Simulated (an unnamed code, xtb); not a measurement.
# Ranking isomers of C2H8O4Si2

3 gas-phase structures of C2H8O4Si2, from a drawn sample of its isomers (lower ones may exist). Each was relaxed with GFN2-xTB; where two conformers were screened, the lower at r2SCAN-D4/def2-SVP is listed:

A. `O[Si@@H]1OC[C@@H](O[SiH3])O1`, a singlet
B. `O[Si]1(O[SiH3])OCCO1`, a singlet
C. `O[SiH2]O[SiH]1OCCO1`, a singlet

Question: Estimate their order in r2SCAN-D4/def2-SVP energy at these geometries, lowest first.

Answer: Calculated order at r2SCAN-D4/def2-SVP: B (0.0), C (4.1), A (36.8) kcal/mol.

Energies above the lowest of each column, in kcal/mol; the last columns are at B3LYP/def2-SVP geometries:

```json
{"structure": "B", "GFN2-xTB": "8.3", "HF/STO-3G": "0.0", "r2SCAN-D4/def2-SVP": "0.0", "B3LYP/def2-SVP": "0.0", "CCSD(T)/def2-SVP + ΔMP2/def2-TZVPP": "0.0"}
{"structure": "C", "GFN2-xTB": "0.0", "HF/STO-3G": "8.0", "r2SCAN-D4/def2-SVP": "4.1", "B3LYP/def2-SVP": "1.1", "CCSD(T)/def2-SVP + ΔMP2/def2-TZVPP": "0.8"}
{"structure": "A", "GFN2-xTB": "25.3", "HF/STO-3G": "27.1", "r2SCAN-D4/def2-SVP": "36.8", "B3LYP/def2-SVP": "34.0", "CCSD(T)/def2-SVP + ΔMP2/def2-TZVPP": "39.6"}
```

CCSD(T)/def2-SVP + ΔMP2/def2-TZVPP has B and C within 1 kcal/mol of each other at the bottom, and every level picks one of them. Flexible structures stand in one conformer each, not always the lowest. The ΔMP2 step shifts differences by up to 6.3 kcal/mol, which makes them less sure. ΔMP2 is the change of the MP2 energy from the smaller to the larger basis.

Programs: unnamed code, xtb 6.7.1.

Wall-clock times with 16 atoms in the input: unnamed code (15 runs), 0.24 to 80 s each. They ran on 4 threads of Arm Neoverse V1. The times give a sense of scale. The hosts were shared, and the unnamed code was a development build.
